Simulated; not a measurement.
```yaml
crystal:
  periodic: [false, false, false]
  atoms:
    - {symbol: Cu, position_ang: [1.012935, 0.983125, 0.610061]}
    - {symbol: F, position_ang: [-0.156236, -0.114773, 1.742951]}
    - {symbol: F, position_ang: [2.631512, 0.055281, 0.637534]}
    - {symbol: F, position_ang: [0.154379, 2.639706, 0.586989]}
    - {symbol: N, position_ang: [0.392745, 0.350332, -1.357041]}
    - {symbol: N, position_ang: [-2.210219, 1.022369, 0.019367]}
    - {symbol: N, position_ang: [0.927180, -2.250916, 0.082496]}
    - {symbol: H, position_ang: [0.828582, 0.754124, -2.179008]}
    - {symbol: H, position_ang: [-0.613935, 0.541996, -1.348762]}
    - {symbol: H, position_ang: [0.543958, -0.662716, -1.326252]}
    - {symbol: H, position_ang: [-3.185592, 1.137903, 0.281984]}
    - {symbol: H, position_ang: [-1.735883, 1.919487, 0.161310]}
    - {symbol: H, position_ang: [-1.760930, 0.421194, 0.723480]}
    - {symbol: H, position_ang: [1.840141, -1.809768, 0.230963]}
    - {symbol: H, position_ang: [0.998893, -3.224110, 0.367711]}
    - {symbol: H, position_ang: [0.332480, -1.763236, 0.766217]}
basis:
  gaussian: {orbitals: def2-TZVPD, initial_orbitals: start.molden}
total_charge: -1
magnetization: {spin_polarized: true, initial_magnetization: 1}
hamiltonian: {xc: {name: wB97X-V}}
scf: {omitted_lower_state_checks: [starts]}
output: {orbitals: {seedname: orbitals}}
```

The file start.molden holds the orbitals of an earlier run on this structure, at another level or in another basis.

```sh
$ dft run in.yaml --threads 4 --pin off --events-out ev --progress --plain --max-ram 4787MiB
```

(1) Does this run fit into the memory that it is given?

Answers

(1) No. It has 360 basis functions, and the program plans for 7 GiB where 5 GiB are given.

The wB97X-V/def2-TZVPD single point behind this (16 atoms in its input) lasted 5.5 s of wall time on 4 threads of Arm Neoverse V2. The host was shared with other jobs. The program was a development build.
